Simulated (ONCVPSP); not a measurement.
# Cm, ONCV: configuration errors across variants

```
Element                 : Cm
Generator               : ONCVPSP 4.0.1
Type                    : optimised norm-conserving Vanderbilt (ONCV)
Functional              : PBE
Relativity              : scalar-relativistic
Frozen core             : [Xe] 4f14 5d10 6s2
Valence charge          : 16
Reference configuration : 5f7 6p6 6d2 7s1
Partial waves           : 7s: rc 3.55 bohr, ncon 5, nbas 8, qcut 1.9 1/bohr, 2 projectors, debl 2.3 Ha; 6p: rc 2.60 bohr, ncon 3, nbas 8, qcut 4.3 1/bohr, 2 projectors, debl 0.5 Ha; 6d: rc 3.55 bohr, ncon 4, nbas 9, qcut 4.2 1/bohr, 3 projectors, debl 3 Ha; 5f: rc 1.00 bohr, ncon 4, nbas 8, qcut 12.8 1/bohr, 2 projectors, debl 1 Ha
Local potential         : polynomial inside 0.70 bohr (lpopt 5, dvloc0 0 Ha)
Core correction         : Teter function, fcfact 4.25, rcfact 1.15
```

In the p channel the program set the typed energies aside and used -0.928, 0.250 Ha.

All-electron excitation energies from the reference (eV): (1) 5f7 6p6 6d1 7s2 -2.576; (2) 5f7 6p6 6d1 7s1 4.566; (3) 5f7 6p6 6d1 7s0 17.398.

A true bound ghost makes a file unfit for plane-wave use even where its test errors are small: the radial tests pick states by their node count and pass the ghost by.

Errors AE − PS in meV (a dash: test not solved or not reliable):

```csv
change,(1),(2),(3),bound ghosts,GHOST(+) flags above zero
base,-1.4,+0.9,-1.7,"s, p, d","s, p"
f: debl 0.3,-1.4,+0.9,-1.7,"s, p, d","s, p, f"
f: nbas 9,-1.4,+0.9,-1.7,"s, p, d","s, p"
```

Q: Give the same row for: core correction Teter function, fcfact 4.25, rcfact 1.22.

A: -1.4, +0.9, -1.8; bound ghosts: s, p, d; GHOST(+) flags above zero: s, p.

Time and hardware: 4 timed runs behind this took 7.2 to 7.3 s of wall time each, on one thread (processor not recorded).
